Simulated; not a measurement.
A short molecular-dynamics run on `OB[CH2][AlH2]`.

```yaml
crystal:
  periodic: [false, false, false]
  atoms:
    - {symbol: O, position_ang: [-1.379676, 1.153663, -0.951350]}
    - {symbol: B, position_ang: [-0.083188, 1.003836, -0.548225]}
    - {symbol: C, position_ang: [0.542956, -0.401130, -0.539222]}
    - {symbol: Al, position_ang: [0.221572, -1.242044, 1.201983]}
    - {symbol: H, position_ang: [-1.683941, 2.061732, -0.899222]}
    - {symbol: H, position_ang: [0.515898, 1.974301, -0.155009]}
    - {symbol: H, position_ang: [1.633810, -0.351584, -0.631124]}
    - {symbol: H, position_ang: [0.116948, -1.069717, -1.292841]}
    - {symbol: H, position_ang: [-0.729490, -2.507828, 1.312515]}
    - {symbol: H, position_ang: [0.928309, -0.672327, 2.505494]}
basis:
  gaussian: {orbitals: def2-SVP}
hamiltonian: {xc: {name: BLYP}}
md: {timestep: 0.5 fs, n_steps: 20, ensemble: nve, temperature: 1500, initial_velocities: maxwell_boltzmann, seed: 411}
```

```sh
$ dft run in.yaml --threads 2 --pin off --events-out ev --progress --plain --max-ram 4352MiB
```

```csv
step,time (fs),potential energy (eV),kinetic (eV),T (K),conserved (eV)
0,0.0,-10449.5306,1.5511,1500,-10447.9795
1,0.5,-10449.4987,1.5198,1470,-10447.9789
2,1.0,-10449.3929,1.4159,1369,-10447.9770
3,1.5,-10449.2424,1.2679,1226,-10447.9745
4,2.0,-10449.0857,1.1133,1077,-10447.9724
5,2.5,-10448.9544,0.9828,950,-10447.9716
6,3.0,-10448.8613,0.8893,860,-10447.9720
7,3.5,-10448.8007,0.8279,801,-10447.9728
8,4.0,-10448.7589,0.7854,760,-10447.9735
9,4.5,-10448.7245,0.7508,726,-10447.9737
10,5.0,-10448.6921,0.7185,695,-10447.9737
11,5.5,-10448.6615,0.6881,665,-10447.9734
12,6.0,-10448.6351,0.6619,640,-10447.9732
13,6.5,-10448.6168,0.6438,623,-10447.9730
14,7.0,-10448.6103,0.6375,616,-10447.9729
15,7.5,-10448.6177,0.6446,623,-10447.9731
16,8.0,-10448.6362,0.6625,641,-10447.9737
17,8.5,-10448.6570,0.6823,660,-10447.9747
18,9.0,-10448.6673,0.6917,669,-10447.9756
19,9.5,-10448.6556,0.6797,657,-10447.9759
20,10.0,-10448.6195,0.6441,623,-10447.9754
```

Velocities are drawn at the set temperature; a run this short doesn't reach equilibrium.

Frames (Å, forces in eV/Å):

```xyz
10
time=0.0 fs
O    -1.380    1.154   -0.951   -0.200   -0.664   -0.185
B    -0.083    1.004   -0.548    0.027    0.066    0.014
C     0.543   -0.401   -0.539   -0.062   -0.029    0.158
Al    0.222   -1.242    1.202   -0.006   -0.060    0.148
H    -1.684    2.062   -0.899   -0.257    0.734    0.034
H     0.516    1.974   -0.155    0.210    0.310    0.128
H     1.634   -0.352   -0.631    0.525    0.031   -0.051
H     0.117   -1.070   -1.293   -0.202   -0.320   -0.378
H    -0.729   -2.508    1.313   -0.084   -0.101    0.019
H     0.928   -0.672    2.505    0.049    0.033    0.112
10
time=0.5 fs
O    -1.380    1.152   -0.953   -0.147   -0.256   -0.157
B    -0.075    1.001   -0.553   -0.032    1.032    0.390
C     0.534   -0.400   -0.532    0.934    0.370    0.548
Al    0.223   -1.242    1.201   -0.071   -0.118    0.157
H    -1.709    2.063   -0.901    0.010    0.229    0.033
H     0.526    2.004   -0.123   -0.147   -0.353   -0.201
H     1.639   -0.375   -0.633    0.090    0.085    0.043
H     0.123   -1.045   -1.277   -0.641   -0.936   -1.034
H    -0.724   -2.514    1.294   -0.065   -0.089    0.046
H     0.936   -0.669    2.493    0.067    0.037    0.177
10
time=1.0 fs
O    -1.381    1.151   -0.954   -0.122    0.158   -0.129
B    -0.068    0.999   -0.558   -0.169    1.864    0.723
C     0.524   -0.399   -0.526    1.883    0.727    0.947
Al    0.224   -1.242    1.200   -0.135   -0.182    0.171
H    -1.734    2.065   -0.903    0.294   -0.273    0.028
H     0.536    2.033   -0.092   -0.413   -0.885   -0.493
H     1.645   -0.399   -0.634   -0.318    0.151    0.134
H     0.127   -1.023   -1.263   -1.062   -1.527   -1.691
H    -0.719   -2.520    1.276   -0.042   -0.073    0.072
H     0.943   -0.665    2.481    0.084    0.040    0.238
10
time=1.5 fs
O    -1.382    1.150   -0.955   -0.101    0.516   -0.102
B    -0.060    0.997   -0.563   -0.370    2.560    1.005
C     0.516   -0.397   -0.518    2.686    0.948    1.236
Al    0.225   -1.241    1.200   -0.198   -0.252    0.193
H    -1.758    2.066   -0.905    0.567   -0.706    0.025
H     0.545    2.060   -0.062   -0.599   -1.290   -0.742
H     1.650   -0.422   -0.635   -0.668    0.226    0.218
H     0.129   -1.004   -1.253   -1.399   -1.989   -2.223
H    -0.714   -2.527    1.258   -0.017   -0.053    0.098
H     0.951   -0.661    2.469    0.097    0.041    0.292
10
time=2.0 fs
O    -1.382    1.149   -0.957   -0.062    0.781   -0.078
B    -0.053    0.995   -0.567   -0.615    3.127    1.237
C     0.508   -0.396   -0.511    3.262    0.944    1.284
Al    0.226   -1.241    1.199   -0.258   -0.326    0.223
H    -1.781    2.066   -0.907    0.806   -1.034    0.023
H     0.553    2.084   -0.033   -0.721   -1.586   -0.947
H     1.653   -0.445   -0.635   -0.945    0.304    0.291
H     0.128   -0.990   -1.249   -1.585   -2.219   -2.498
H    -0.709   -2.533    1.241    0.009   -0.030    0.125
H     0.959   -0.656    2.458    0.107    0.040    0.339
10
time=2.5 fs
O    -1.383    1.148   -0.958    0.008    0.935   -0.060
B    -0.045    0.995   -0.571   -0.882    3.579    1.424
C     0.500   -0.394   -0.503    3.571    0.677    1.011
Al    0.227   -1.241    1.198   -0.315   -0.404    0.264
H    -1.802    2.063   -0.909    0.994   -1.238    0.025
H     0.558    2.104   -0.007   -0.794   -1.793   -1.114
H     1.654   -0.467   -0.635   -1.144    0.380    0.351
H     0.122   -0.982   -1.250   -1.588   -2.165   -2.430
H    -0.704   -2.540    1.223    0.036   -0.005    0.153
H     0.967   -0.652    2.448    0.113    0.035    0.376
10
time=3.0 fs
O    -1.383    1.147   -0.959    0.118    0.973   -0.047
B    -0.038    0.995   -0.575   -1.156    3.923    1.571
C     0.493   -0.392   -0.496    3.625    0.184    0.427
Al    0.228   -1.241    1.197   -0.367   -0.483    0.316
H    -1.820    2.057   -0.911    1.119   -1.312    0.031
H     0.562    2.120    0.016   -0.831   -1.930   -1.248
H     1.653   -0.488   -0.634   -1.266    0.450    0.397
H     0.113   -0.978   -1.258   -1.420   -1.852   -2.031
H    -0.699   -2.547    1.206    0.063    0.021    0.181
H     0.976   -0.648    2.438    0.114    0.026    0.404
10
time=3.5 fs
O    -1.384    1.146   -0.961    0.275    0.897   -0.041
B    -0.031    0.995   -0.579   -1.423    4.165    1.686
C     0.487   -0.390   -0.488    3.479   -0.432   -0.367
Al    0.229   -1.241    1.197   -0.413   -0.561    0.379
H    -1.836    2.048   -0.913    1.175   -1.258    0.040
H     0.564    2.131    0.037   -0.842   -2.012   -1.355
H     1.648   -0.509   -0.632   -1.314    0.511    0.427
H     0.101   -0.979   -1.270   -1.135   -1.372   -1.399
H    -0.693   -2.553    1.189    0.088    0.046    0.210
H     0.985   -0.644    2.430    0.109    0.013    0.420
10
time=4.0 fs
O    -1.385    1.145   -0.962    0.485    0.708   -0.041
B    -0.024    0.997   -0.582   -1.674    4.310    1.775
C     0.482   -0.388   -0.480    3.201   -1.051   -1.238
Al    0.230   -1.241    1.196   -0.453   -0.636    0.452
H    -1.849    2.036   -0.914    1.155   -1.077    0.054
H     0.564    2.137    0.054   -0.834   -2.048   -1.439
H     1.640   -0.527   -0.629   -1.291    0.559    0.440
H     0.085   -0.984   -1.286   -0.798   -0.832   -0.671
H    -0.688   -2.560    1.173    0.112    0.071    0.240
H     0.994   -0.639    2.423    0.098   -0.004    0.426
10
time=4.5 fs
O    -1.385    1.145   -0.963    0.751    0.411   -0.049
B    -0.018    1.000   -0.585   -1.903    4.356    1.844
C     0.477   -0.387   -0.472    2.842   -1.580   -2.067
Al    0.230   -1.241    1.196   -0.486   -0.707    0.534
H    -1.859    2.021   -0.916    1.056   -0.774    0.072
H     0.562    2.138    0.068   -0.810   -2.045   -1.502
H     1.629   -0.545   -0.625   -1.199    0.592    0.437
H     0.068   -0.990   -1.303   -0.465   -0.320    0.038
H    -0.682   -2.566    1.158    0.133    0.092    0.270
H     1.003   -0.635    2.417    0.081   -0.025    0.422
10
time=5.0 fs
O    -1.386    1.144   -0.965    1.071    0.015   -0.064
B    -0.012    1.004   -0.587   -2.105    4.305    1.896
C     0.473   -0.386   -0.465    2.434   -1.965   -2.783
Al    0.231   -1.241    1.195   -0.512   -0.770    0.622
H    -1.867    2.005   -0.917    0.877   -0.362    0.095
H     0.558    2.135    0.078   -0.772   -2.005   -1.544
H     1.616   -0.561   -0.620   -1.037    0.607    0.417
H     0.050   -0.997   -1.320   -0.167    0.114    0.654
H    -0.676   -2.572    1.143    0.151    0.111    0.301
H     1.013   -0.631    2.411    0.059   -0.050    0.408
10
time=5.5 fs
O    -1.386    1.144   -0.966    1.436   -0.456   -0.087
B    -0.007    1.009   -0.589   -2.282    4.157    1.933
C     0.469   -0.385   -0.459    1.988   -2.189   -3.359
Al    0.232   -1.241    1.194   -0.529   -0.824    0.713
H    -1.873    1.987   -0.918    0.629    0.135    0.121
H     0.552    2.126    0.084   -0.719   -1.926   -1.565
H     1.599   -0.576   -0.614   -0.802    0.602    0.379
H     0.031   -1.004   -1.335    0.082    0.453    1.148
H    -0.670   -2.578    1.129    0.166    0.125    0.331
H     1.023   -0.626    2.407    0.032   -0.078    0.385
10
time=6.0 fs
O    -1.386    1.143   -0.968    1.820   -0.958   -0.115
B    -0.002    1.014   -0.590   -2.435    3.909    1.952
C     0.466   -0.384   -0.453    1.503   -2.258   -3.792
Al    0.233   -1.242    1.194   -0.538   -0.866    0.805
H    -1.877    1.970   -0.919    0.335    0.672    0.150
H     0.544    2.114    0.087   -0.648   -1.800   -1.558
H     1.581   -0.589   -0.607   -0.497    0.574    0.324
H     0.013   -1.009   -1.348    0.282    0.701    1.520
H    -0.663   -2.584    1.115    0.176    0.135    0.360
H     1.032   -0.622    2.404    0.001   -0.108    0.355
10
time=6.5 fs
O    -1.386    1.142   -0.969    2.182   -1.424   -0.148
B     0.003    1.021   -0.591   -2.570    3.557    1.946
C     0.463   -0.384   -0.448    0.980   -2.190   -4.098
Al    0.233   -1.242    1.194   -0.538   -0.897    0.896
H    -1.880    1.955   -0.920    0.038    1.179    0.177
H     0.535    2.096    0.086   -0.554   -1.617   -1.516
H     1.562   -0.601   -0.599   -0.124    0.522    0.254
H    -0.005   -1.013   -1.357    0.437    0.869    1.781
H    -0.656   -2.589    1.103    0.182    0.139    0.388
H     1.042   -0.619    2.401   -0.033   -0.139    0.319
10
time=7.0 fs
O    -1.385    1.141   -0.971    2.464   -1.770   -0.179
B     0.006    1.028   -0.592   -2.696    3.096    1.903
C     0.460   -0.385   -0.443    0.428   -2.010   -4.293
Al    0.234   -1.242    1.193   -0.530   -0.914    0.982
H    -1.883    1.942   -0.920   -0.207    1.573    0.200
H     0.524    2.075    0.082   -0.429   -1.361   -1.427
H     1.542   -0.611   -0.590    0.300    0.448    0.172
H    -0.021   -1.015   -1.362    0.555    0.970    1.947
H    -0.648   -2.594    1.091    0.184    0.138    0.414
H     1.052   -0.615    2.399   -0.069   -0.171    0.280
10
time=7.5 fs
O    -1.384    1.140   -0.972    2.612   -1.919   -0.203
B     0.010    1.036   -0.592   -2.827    2.514    1.805
C     0.457   -0.385   -0.440   -0.130   -1.741   -4.392
Al    0.235   -1.243    1.193   -0.512   -0.917    1.062
H    -1.887    1.934   -0.919   -0.344    1.775    0.211
H     0.513    2.051    0.074   -0.263   -1.012   -1.276
H     1.523   -0.621   -0.581    0.751    0.357    0.083
H    -0.037   -1.015   -1.362    0.638    1.015    2.031
H    -0.640   -2.598    1.081    0.182    0.131    0.438
H     1.061   -0.612    2.398   -0.107   -0.203    0.240
10
time=8.0 fs
O    -1.383    1.139   -0.974    2.592   -1.831   -0.215
B     0.012    1.045   -0.592   -2.976    1.800    1.632
C     0.454   -0.387   -0.437   -0.655   -1.409   -4.407
Al    0.235   -1.244    1.193   -0.486   -0.906    1.132
H    -1.891    1.929   -0.918   -0.339    1.744    0.207
H     0.501    2.024    0.062   -0.045   -0.549   -1.044
H     1.506   -0.629   -0.572    1.189    0.258   -0.003
H    -0.051   -1.012   -1.358    0.688    1.010    2.039
H    -0.631   -2.603    1.071    0.176    0.119    0.460
H     1.070   -0.610    2.398   -0.144   -0.234    0.199
10
time=8.5 fs
O    -1.381    1.137   -0.975    2.408   -1.518   -0.213
B     0.014    1.054   -0.591   -3.161    0.944    1.364
C     0.451   -0.388   -0.435   -1.091   -1.038   -4.343
Al    0.236   -1.244    1.193   -0.450   -0.883    1.191
H    -1.897    1.929   -0.917   -0.192    1.491    0.187
H     0.489    1.996    0.049    0.236    0.046   -0.716
H     1.492   -0.637   -0.563    1.562    0.164   -0.080
H    -0.063   -1.007   -1.348    0.705    0.956    1.973
H    -0.622   -2.607    1.063    0.165    0.101    0.478
H     1.079   -0.608    2.398   -0.180   -0.264    0.159
10
time=9.0 fs
O    -1.379    1.135   -0.977    2.099   -1.040   -0.198
B     0.015    1.063   -0.590   -3.394   -0.050    0.988
C     0.448   -0.390   -0.435   -1.378   -0.648   -4.200
Al    0.236   -1.245    1.193   -0.405   -0.847    1.239
H    -1.903    1.932   -0.915    0.060    1.078    0.152
H     0.477    1.968    0.034    0.586    0.776   -0.284
H     1.481   -0.645   -0.555    1.815    0.091   -0.140
H    -0.073   -0.999   -1.334    0.681    0.851    1.828
H    -0.613   -2.610    1.055    0.151    0.079    0.493
H     1.088   -0.606    2.398   -0.215   -0.291    0.121
10
time=9.5 fs
O    -1.377    1.133   -0.978    1.722   -0.481   -0.171
B     0.016    1.072   -0.589   -3.671   -1.153    0.513
C     0.445   -0.391   -0.435   -1.462   -0.251   -3.966
Al    0.237   -1.246    1.193   -0.352   -0.799    1.274
H    -1.908    1.937   -0.913    0.363    0.588    0.107
H     0.467    1.942    0.018    0.997    1.617    0.240
H     1.475   -0.652   -0.546    1.908    0.052   -0.180
H    -0.082   -0.990   -1.316    0.609    0.688    1.592
H    -0.603   -2.614    1.049    0.134    0.053    0.504
H     1.096   -0.606    2.399   -0.247   -0.314    0.087
10
time=10.0 fs
O    -1.374    1.131   -0.980    1.334    0.082   -0.138
B     0.015    1.081   -0.588   -3.964   -2.286   -0.014
C     0.441   -0.393   -0.435   -1.311    0.153   -3.626
Al    0.237   -1.247    1.194   -0.291   -0.743    1.296
H    -1.913    1.945   -0.910    0.662    0.099    0.057
H     0.459    1.920    0.002    1.437    2.495    0.805
H     1.473   -0.660   -0.538    1.821    0.053   -0.200
H    -0.090   -0.979   -1.293    0.475    0.458    1.253
H    -0.593   -2.617    1.044    0.114    0.024    0.511
H     1.103   -0.606    2.399   -0.276   -0.335    0.056
```

Run time 34 s (2 threads of an Arm Neoverse V1 on a shared host); peak host memory 0.39 GiB.
